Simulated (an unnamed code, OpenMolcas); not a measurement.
# A correction line for SVWN5/def2-SVPD: atomisation enthalpy at 298 K

The atomisation enthalpy at 298 K in kJ/mol of 8 carbon molecules: x at SVWN5/def2-SVPD, y from tabulated heats of molecules and atoms (Active Thermochemical Tables). Shapes, held fixed at every level: PBE0-D4/def2-TZVP. Flexible molecules stand in one conformer, not always the lowest. Computed values hold a harmonic thermal term (PBE0-D4/def2-TZVP) and the atoms' spin-orbit lowering. Programs: OpenMolcas 26.06.

```
                      molecule  x (kJ/mol)  y (kJ/mol)
          CH3I (methyl iodide)        1663        1463
  CH2BrCl (bromochloromethane)        1688        1431
CHCl2F (dichlorofluoromethane)        1897        1541
     CClF3 (SMILES FC(F)(F)Cl)        2281        1787
       CHF3 (trifluoromethane)        2314        1869
     C2HF3 (trifluoroethylene)        2986        2378
                C3H4 (propyne)        3266           ?
   C2H4F2 (1,2-difluoroethane)        3449        2915
```

Problem. Fit y = c + s·x to the known rows and predict y for C3H4.

Solution. 
1. Means of the 7 rows: x = 2325.43, y = 1912.0.
2. Σ(Δx)² = 2729550, Σ(Δx·Δy) = 2203794, so the slope is 2203794/2729550 = 0.80738.
3. Intercept: 1912.0 − (0.80738) × 2325.43 = 34.5. The largest residual of the fit is 96.
4. C3H4: 34.5 + 0.80738 × 3266 = 2671 kJ/mol.

The tabulated heats give 2837 kJ/mol, so the prediction is off by -166 kJ/mol, more than the largest residual. Uncorrected, SVWN5/def2-SVPD misses C3H4 by +429 kJ/mol, and the other rows by 413 on average. With references in doubt, neither the misses nor the line can be laid on the level alone. Left out in turn, the other rows are missed by 98 kJ/mol on average. The molecules' own spin-orbit lowering is left out, so errors for iodides read a little too negative. The tabulated value of C2HF3 is in doubt (older tables, estimates, or at odds with other calculations) and kept here. For atoms past krypton def2 sets carry core potentials with scalar relativity. Relativity is left out for Br.

Wall-clock times: PBE0-D4/def2-TZVP vibrational analysis in the unnamed code (8 runs, 5 to 8 atoms), 11 to 42 s each on 2 to 4 threads. They ran on various AMD EPYC, Arm Neoverse and Intel Xeon processors (where recorded). The times give a sense of scale. Some hosts were shared, and one program was a development build of the unnamed code.
